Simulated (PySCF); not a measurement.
Species: C7H11FSi.
SMILES: `CC[Si@H]1C=CC=C1CF`

Torsions of this conformer, `[CH3:1][CH2:2][Si@H:3]1[CH:4]=[CH:5][CH:6]=[C:7]1[CH2:8][F:9]`: C1–C2–Si3–C4 71°, C6–C7–C8–F9 153°.

The closed-shell ground state was solved at several levels (PySCF, density fitting, gas phase, non-relativistic). The structure is a single PBE0-D3(BJ)/def2-SVP conformer in the gas phase; no vibrational or solvent corrections.

```tsv
level	basis functions	HOMO (eV)	LUMO (eV)	gap (eV)	dipole (D)
B3LYP/def2-SVPD	275	-6.44	-1.77	4.67	1.40
PBE0/pcSseg-1	215	-6.65	-1.57	5.08	1.35
```

Task: What might wB97X-D/pcSseg-1 (215 basis functions) give for the same quantities?

Result: HOMO -8.45 eV, LUMO 0.18 eV, gap 8.63 eV, dipole 1.41 D.

Task: Over all these levels, which gives the widest orbital gap and which the narrowest?

Result: wB97X-D/pcSseg-1 (range-separated hybrid) has the widest, 8.63 eV, and B3LYP/def2-SVPD (global hybrid, 20 % exact exchange) the narrowest, 4.67 eV. Functional and basis both differ between the two, so the spread mixes both effects.

Task: How far do the dipole and the HOMO energy spread over the levels?

Result: The dipole runs from 1.35 to 1.41 D (mean 1.39 D) and the HOMO from -8.45 to -6.44 eV.

Wall times with 20 atoms in the input: PBE0/pcSseg-1 NMR shielding, 75 s; wB97X-D/pcSseg-1 NMR shielding, 93 s; TDDFT B3LYP/def2-SVPD, 6.1 min. They ran on one thread of Arm Neoverse N1. Each time covers all that its run computed. The hosts were shared with other jobs, which can slow a run.
